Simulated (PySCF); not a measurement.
Compound: C6H5ClO2 (charge +1 and doublet state).
Structure used (GFN2-xTB), in Å, numbered top down from 1:
```xyz
14
C6H5ClO2 angstrom
O     -1.970    1.412   -0.172
C     -0.831    0.763   -0.088
C     -0.930   -0.682    0.028
O     -2.132   -1.187    0.038
C      0.253   -1.439    0.124
C      1.479   -0.830    0.106
C      1.574    0.581   -0.008
Cl     3.104    1.303   -0.029
C      0.423    1.357   -0.101
H     -1.875    2.375   -0.245
H     -2.168   -2.156    0.120
H      0.183   -2.514    0.213
H      2.383   -1.414    0.178
H      0.506    2.431   -0.184
```

The hyperfine couplings belong to this conformer and change with its torsions.

Identity: `[CH]1C(=CC(O)=C([CH+]1)O)Cl` [radical] (charge +1).

Computed with UKS B3LYP, pcH-1 on C Cl H O, non-relativistic, mean-field spin-orbit, GIAO (PySCF). Geometry: GFN2-xTB, one conformer, isolated ion. A GFN2-xTB geometry isn't a minimum of the functional, and hyperfine couplings can be far from their values at a DFT geometry, by a factor of two or more for some ions and for spin on atoms past the first row. Stability of the SCF solution: not tested.

Largest spin populations (Mulliken): C3 (+0.27), C7 (+0.19), C6 (+0.18) and C2 (+0.16). Five atoms exceed +0.15. The positive populations add up to 1.17 and the negative ones to -0.17, together 2S = 1.

(1) McConnell's relation a(H) = Q·ρ ties the coupling of a proton on a planar π carbon to the spin population of that carbon. What Q do the computed values give?

## Answers

(1) 
```
  H   C    ρ(C)  a(H) (G)  a/ρ (G)
H13  C6  +0.175     -4.64    -26.5
H14  C9  -0.096     +1.32    -13.7
```

A least-squares line through the origin gives Q = -23.5 G with Mulliken populations. Where ρ is negative the coupling is positive.

Couplings in gauss use g_iso = 2.0065.

The PySCF run behind this (14 atoms in its input) took 1.8 min on one thread of Arm Neoverse V2, with a peak memory of 0.97 GiB. The host was shared with other jobs.
